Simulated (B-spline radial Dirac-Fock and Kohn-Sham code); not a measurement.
**X-ray lines that fill the 2p1/2 vacancy in Lr**

System: the Lr atom, 1s2 2s2 2p6 3s2 3p6 3d10 4s2 4p6 4d10 4f14 5s2 5p6 5d10 5f14 6s2 6p6 7s2 7p1.

Calculated with a B-spline atomic structure program, using one-electron (LDA, Dirac) transition rates at Dirac-Fock energies.

| line | multipole | energy (eV) | rate (s⁻¹) | share (%) | tabulated share (%) |
| --- | --- | --- | --- | --- | --- |
| L2-L3 | M1 | 6744.9 | 2.56e+12 | 0.0226 | – |
| Lη (L2-M1) | E1 | 21168.1 | 2.44e+14 | 2.16 | 2.21 |
| L2-M3 | E2 | 23232.5 | 1.53e+13 | 0.135 | – |
| Lβ1 (L2-M4) | E1 | 23924.5 | 8.38e+15 | 74.1 | 74.0 |
| Lγ5 (L2-N1) | E1 | 26917.7 | 6.97e+13 | 0.616 | 0.627 |
| L2-N3 | E2 | 27576.8 | 5.02e+12 | 0.0444 | – |
| Lγ1 (L2-N4) | E1 | 27907.7 | 2.07e+15 | 18.3 | 18.4 |
| L2-N6 | E2 | 28422.7 | 1.70e+13 | 0.151 | – |
| L2-O1 | E1 | 28582.9 | 1.99e+13 | 0.176 | – |
| Lγ6 (L2-O4) | E1 | 28923.2 | 4.71e+14 | 4.17 | 4.14 |
| L2-P1 | E1 | 29027.6 | 4.08e+12 | 0.0361 | – |
| L2-O6 | E2 | 29090.5 | 2.74e+12 | 0.0242 | – |

The listed lines hold 100.0 % of the radiative rate. The radiative width is 7.44 eV in the length form and 7.65 eV in the velocity form; the two differ because the transition energies are not eigenvalue differences of the potential that gave the orbitals. Tabulated shares: Scofield radiative rates as tabulated in xraylib 4.2.
